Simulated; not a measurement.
Reactions of `C[SiH](O)CS`.

Isolated molecules relaxed with PBE0-D4/def2-TZVP; ΔE leaves out vibrations. CCSD(T)/CBS is the MP2 limit (def2-TZVPP, def2-QZVPP) plus CCSD(T) − MP2 in def2-TZVPP, frozen cores. This one scheme is used for every species. DFT in def2-TZVPP. B3LYP here is the variant with VWN-RPA as its local correlation; programs differ in this. def2 core potentials past Kr. For Mg, Sn outer-core shells are correlated without core-valence functions, which leaves a few kJ/mol of doubt a bond. One conformer a species, not always the lowest.

```tsv
reaction	B3LYP-D4 (kJ/mol)	CCSD(T)/CBS(def2) (kJ/mol)
`C[SiH](O)CS` + `C[O][Mg][SH]` → `C[SiH](S)CS` + `C[O][Mg][OH]`	52	51
`C[SiH](O)CS` + `O[SiH2]O[SiH2]S` → `C[SiH](O)O[SiH2]O` + `SC[SiH2]S`	-11	-13
`C[SiH](O)CS` + `CO[SiH](O)F` → `C[Si@H](O)O[Si@@H](O)F` + `CCS`	-189	-195
`C[SiH](O)CS` + `N=CBO` → `OB/C=N/CS` + `C[SiH2]O`	60	67
`C[SiH](O)CS` + `C=C(F)S` → `C[SiH](O)S` + `C=C(F)CS`	-92	-95
`C[SiH](O)CS` + PH₃ → `C[SiH](O)P` + CH₃SH	-14	-14
`C[SiH](O)CS` + `[SH][Sn][Cl]` → `C[S][Sn][Cl]` + `O[SiH2]CS`	59	61
```

Largest T1 diagnostic: 0.015, for `C[S][Sn][Cl]`.

Wall-clock times of runs on species here: PBE0-D4/def2-TZVP vibrational analysis (15 runs), 7.5 s to 5.7 min each. They ran on 2 to 4 threads of various AMD EPYC, Arm Neoverse and Intel Xeon processors (where recorded). Some shared hosts; development build.
